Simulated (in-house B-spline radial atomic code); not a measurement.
Whole-atom quantities along the 51-electron series, configuration [Kr] 4d10 4f5. Breit and QED terms are first order and not part of the total energy; the density at the nucleus is averaged over the nuclear charge. Computed with an all-electron radial atomic-structure program (B-spline basis): Dirac-Hartree-Fock, average of the configuration, finite nuclei.

For ions that NIST doesn't list, the configuration is carried over from the isoelectronic series.

| ion | Z | E/Z² (Eh) | Σ<r²> (bohr²) | n(0)/Z³ (bohr⁻³) | Lamb diamagnetic shielding (ppm) | repulsion over attraction | Breit energy (eV) | vacuum polarisation (eV) | Dirac less non-relativistic energy (Eh) |
| --- | --- | --- | --- | --- | --- | --- | --- | --- | --- |
| Cm45+ | 96 | -3.2622 | 2.7819 | 8.4993 | 13818.5 | 0.090101 | 1144.13 | -279.62 | -2919.61 |
| Bk46+ | 97 | -3.2787 | 2.6963 | 8.9563 | 14069.4 | 0.088924 | 1188.03 | -297.91 | -3070.29 |
| Cf47+ | 98 | -3.2954 | 2.6144 | 9.4143 | 14325.2 | 0.087758 | 1233.28 | -317.34 | -3227.58 |
| Es48+ | 99 | -3.3122 | 2.536 | 9.925 | 14586.7 | 0.086599 | 1279.98 | -338.16 | -3392.12 |
| Fm49+ | 100 | -3.3292 | 2.4609 | 10.436 | 14853.5 | 0.085451 | 1328.13 | -360.27 | -3563.82 |
| Md50+ | 101 | -3.3463 | 2.3888 | 11.016 | 15126.8 | 0.084308 | 1377.85 | -384.04 | -3743.5 |
| No51+ | 102 | -3.3636 | 2.3198 | 11.635 | 15406.5 | 0.083171 | 1429.14 | -409.45 | -3931.29 |
| Lr52+ | 103 | -3.3811 | 2.2535 | 12.235 | 15692.1 | 0.082045 | 1482.03 | -436.36 | -4127.01 |
| Rf53+ | 104 | -3.3989 | 2.1898 | 12.939 | 15985.6 | 0.080922 | 1536.67 | -465.44 | -4332.06 |
| Db54+ | 105 | -3.4168 | 2.1286 | 13.693 | 16286.6 | 0.079804 | 1593.1 | -496.58 | -4546.36 |
| Sg55+ | 106 | -3.4351 | 2.0698 | 14.5 | 16595.6 | 0.07869 | 1651.36 | -529.96 | -4770.35 |
| Bh56+ | 107 | -3.4535 | 2.0132 | 15.366 | 16912.9 | 0.077582 | 1711.55 | -565.76 | -5004.47 |
| Hs57+ | 108 | -3.4723 | 1.9587 | 16.326 | 17239.6 | 0.076475 | 1773.77 | -604.33 | -5249.5 |
| Mt58+ | 109 | -3.4913 | 1.9062 | 17.21 | 17573.6 | 0.075381 | 1837.91 | -644.93 | -5504.35 |
| Ds59+ | 110 | -3.5106 | 1.8556 | 18.205 | 17918.1 | 0.074287 | 1904.27 | -688.76 | -5771.17 |
| Rg60+ | 111 | -3.5303 | 1.8069 | 19.362 | 18274.5 | 0.073191 | 1973 | -736.38 | -6051.01 |
| Cn61+ | 112 | -3.5503 | 1.7598 | 20.547 | 18641.2 | 0.072101 | 2044.05 | -787.24 | -6343.12 |
| Fl63+ | 114 | -3.5915 | 1.6707 | 23.208 | 19411.2 | 0.069924 | 2193.73 | -900.95 | -6968.48 |
| Mc64+ | 115 | -3.6128 | 1.6284 | 24.754 | 19817 | 0.068833 | 2272.71 | -964.9 | -7303.69 |
| Lv65+ | 116 | -3.6344 | 1.5875 | 26.339 | 20235.9 | 0.067748 | 2354.46 | -1033.28 | -7653.74 |
| Ts66+ | 117 | -3.6566 | 1.548 | 28.106 | 20671 | 0.066659 | 2439.33 | -1107.48 | -8020.8 |
| Og67+ | 118 | -3.6793 | 1.5097 | 30.013 | 21122.6 | 0.06557 | 2527.42 | -1187.61 | -8405.23 |

(1) With what power of Z does the column «vacuum polarisation (eV)» change over this range?

Answers

(1) A fit of the logarithm of its size against log Z from Z = 96 to 118 has slope 7.00.

Cost: 44 timed runs behind this took 0.05 to 1.1 s of wall time each (median 0.36 s), on one thread (processor not recorded).
